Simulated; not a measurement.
Saddle point of C2H12N2Si2, singlet (C₂H₁₂N₂Si₂ (CN[SiH]([SiH3])NC) → CH₇NSi₂ ([CH3][N][SiH][SiH3]) + CH₅N ([CH3][NH2]) (still joined by a long Si–N bond); bonds formed: N2–H6; bonds broken: N4–H6; bonds weakened to dative contacts: Si1–N2), PBE0-D4/def2-TZVP structure:

```tsv
atom	x (Å)	y (Å)	z (Å)
Si1	-0.5216	-0.3910	-0.0435
N2	0.9075	0.2865	-1.0255
C3	0.7386	0.7139	-2.4121
N4	-0.3805	0.9961	0.8421
C5	-0.9935	1.5883	1.9890
H6	0.6757	1.0969	-0.1800
H7	-1.5959	-0.6080	-1.0725
Si8	0.0872	-2.4813	0.8600
H9	1.7973	-0.1755	-0.8733
H10	0.6937	-0.1379	-3.0932
H11	-0.1969	1.2685	-2.4924
H12	1.5580	1.3680	-2.7161
H13	-1.0247	0.9203	2.8624
H14	-2.0254	1.9213	1.8070
H15	-0.4316	2.4763	2.3010
H16	-0.7132	-2.7715	2.0816
H17	1.5267	-2.4546	1.2554
H18	-0.1011	-3.6164	-0.0900
```

Energies are electronic, without zero-point energy. Barriers and step energies count from the start structure reached by relaxing down the imaginary mode; all methods use the PBE0-D4 structures, on which another method's saddle can fall below an end. Program: an electronic-structure code. Basis: def2-TZVPP, with def2-QZVPP for the basis limit. Cores are frozen in the correlated methods. B3LYP uses VWN-RPA correlation. Extrapolation: Hartree–Fock as exp(−7.88 √X), correlation as X^−2.97.

| method | barrier (kcal/mol) | step energy (kcal/mol) |
| --- | --- | --- |
| SPW92 | 39.92 | 40.95 |
| PBE-D4 | 42.84 | 39.86 |
| BLYP-D4 | 45.47 | 40.06 |
| r2SCAN-D4 | 46.75 | 42.69 |
| B97M-V | 49.97 | 43.17 |
| PBE0-D4 | 47.76 | 43.88 |
| B3LYP-D4 | 49.31 | 43.47 |
| r2SCAN0-D4 | ? | 45.44 |
| BHLYP-D4 | 54.96 | 47.62 |
| CAM-B3LYP-D4 | 51.38 | 45.89 |
| wB97X-V | 51.74 | 46.04 |
| wB97M-V | ? | 44.87 |
| B2PLYP | 49.37 | 43.68 |
| PBE-QIDH | 49.98 | 45.56 |
| RPA on PBE | 49.36 | 43.27 |
| HF | 63.59 | 51.85 |
| MP2 | ? | 43.63 |
| CCSD | 52.78 | 45.93 |
| CCSD(T) | 49.99 | 44.08 |

Q: Fill in the withheld barriers. (To be estimated.)

A: Computed: wB97M-V 50.72; MP2 48.23; r2SCAN0-D4 50.10 kcal/mol. Each is the energy of the saddle less that of the start structure, by the same method.

For comparison, the barrier by CCSD(T) at an estimated basis limit (MP2 extrapolated from triple and quadruple zeta, plus CCSD(T) − MP2 in triple zeta) is 49.91 kcal/mol.

The T1 diagnostic stays at or below 0.015.

Labels in which every atom is bracketed show which atoms are joined, not bond orders.

For scale, one of the runs: CCSD(T)/def2-TZVPP, 376 basis functions, launched by `dft run in.yaml --threads 2 --pin off --events-out ev --progress --plain --max-ram 32768MiB --backend cuda --devices 0, --max-vram 18GiB`. Hardware: 2 CPU threads of an AMD EPYC 7R13 and a share of one NVIDIA H100, shared host. Wall time 38 s; peak host memory 0.93 GiB.
